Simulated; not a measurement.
Energy difference R1 → P1 + P2, each structure at its B3LYP-D3(BJ)/def2-TZVP stationary point, reached from a drawn start (curvature not checked).
R1, F3Fe (SMILES [F][Fe]([F])[F]) (charge 0, multiplicity 6):
```csv
atom,x (Å),y (Å),z (Å)
Fe,0.0000,0.0000,-0.0001
F,1.7601,-0.0098,-0.0096
F,-0.8715,1.5292,-0.0013
F,-0.8885,-1.5194,0.0111
```
P1, F2Fe (SMILES [F][Fe][F]) (charge 0, multiplicity 5):
```
atom    x (Å)    y (Å)    z (Å)
----  -------  -------  -------
Fe     0.0000   0.0000  -0.0001
F      1.7586  -0.0036   0.0080
F     -1.7587   0.0036  -0.0079
```
P2: F atom, charge 0, multiplicity 2.

P less R. No zero-point or thermal terms; open shells are unrestricted; no spin–orbit coupling. The spin states of the d-block species are the ones drawn and need not be the lowest.

Cores are frozen in the correlated methods.

The values were computed with Gaussian orbitals. No computed number here is a measurement.

```json
[
 {"level": "SVWN5/def2-TZVPP", "reaction energy (kcal/mol)": "110.26"},
 {"level": "BLYP/def2-TZVPP", "reaction energy (kcal/mol)": "85.59"},
 {"level": "revPBE/def2-TZVPP", "reaction energy (kcal/mol)": "84.00"},
 {"level": "B3LYP/def2-TZVPP", "reaction energy (kcal/mol)": "77.28"},
 {"level": "MP2/def2-TZVPP", "reaction energy (kcal/mol)": "79.97"},
 {"level": "SCS-MP2/def2-SVP", "reaction energy (kcal/mol)": "71.32"},
 {"level": "SCS-MP2/def2-TZVPP", "reaction energy (kcal/mol)": "72.18"},
 {"level": "CCSD(T)/def2-SVP", "reaction energy (kcal/mol)": "(withheld)"},
 {"level": "CCSD(T)/def2-TZVPP", "reaction energy (kcal/mol)": "(withheld)"}
]
```

Question: Fill in the missing entries.

Answer: 
- CCSD(T)/def2-SVP, reaction energy (kcal/mol): 75.18
- CCSD(T)/def2-TZVPP, reaction energy (kcal/mol): 80.11
